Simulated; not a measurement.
Results of a calculation; reference values are marked as such.
All-electron atom: the platinum ion Pt46+ in [Ar] 3d10 4s2 4p1.75 4f0.25 (fractional occupations, a model configuration).

Code: a radial shooting solver on a logarithmic mesh with Libxc functionals. Model: Dirac Kohn-Sham, exchange-only LDA, spin-unpolarised, spherical densities, finite nucleus; open shells fill j = l - 1/2 first; Fermi nuclear charge, rms radius 5.427 fm.

Energy parts (hartree):
total: -16952.5427
kinetic: 19586.0313
electron-nucleus: -39603.9830
Hartree: 3316.7278
exchange: -251.3188

Orbitals (lengths in bohr, moments of r in powers of bohr):
| orbital | occ. | eigenvalue (hartree) | <r^4> | <r> | <1/r> |
|---|---|---|---|---|---|
| 1s1/2 | 2 | -2960.458 | 4.532e-07 | 0.01716 | 93.82 |
| 2s1/2 | 2 | -589.8812 | 0.00006583 | 0.07164 | 23.05 |
| 2p1/2 | 2 | -569.5471 | 0.00003913 | 0.05898 | 23.02 |
| 2p3/2 | 4 | -505.8733 | 0.00005970 | 0.06737 | 18.89 |
| 3s1/2 | 2 | -199.8252 | 0.002240 | 0.1838 | 8.611 |
| 3p1/2 | 2 | -190.8611 | 0.001935 | 0.1737 | 8.530 |
| 3p3/2 | 4 | -176.3133 | 0.002595 | 0.1882 | 7.456 |
| 3d3/2 | 4 | -161.6498 | 0.001675 | 0.1633 | 7.343 |
| 3d5/2 | 6 | -158.4655 | 0.001828 | 0.1678 | 7.097 |
| 4s1/2 | 2 | -96.19429 | 0.03173 | 0.3667 | 4.177 |
| 4p1/2 | 1.75 | -92.32130 | 0.03112 | 0.3620 | 4.110 |
| 4p3/2 | 0 | -87.46162 | 0.03847 | 0.3826 | 3.744 |
| 4d3/2 | 0 | -81.35265 | 0.03511 | 0.3685 | 3.634 |
| 4d5/2 | 0 | -80.29126 | 0.03716 | 0.3742 | 3.551 |
| 4f5/2 | 0.25 | -73.41412 | 0.02608 | 0.3412 | 3.349 |
| 4f7/2 | 0 | -73.09808 | 0.02670 | 0.3436 | 3.319 |
| 5s1/2 | 0 | -56.47968 | 0.2404 | 0.6154 | 2.464 |

The highest occupied level is 4f5/2 at -1997.7 eV. The configuration is held as typed, so some empty levels lie below it. The density falls to 0.001 e/bohr^3 at r = 0.91 bohr. Summed over all electrons, <r^2> = 1.272 bohr^2, which gives a Langevin (diamagnetic) susceptibility term of -1.01 x 10^-6 cm^3/mol.

Time and hardware: the run behind this took 0.07 s on one thread (processor not recorded).
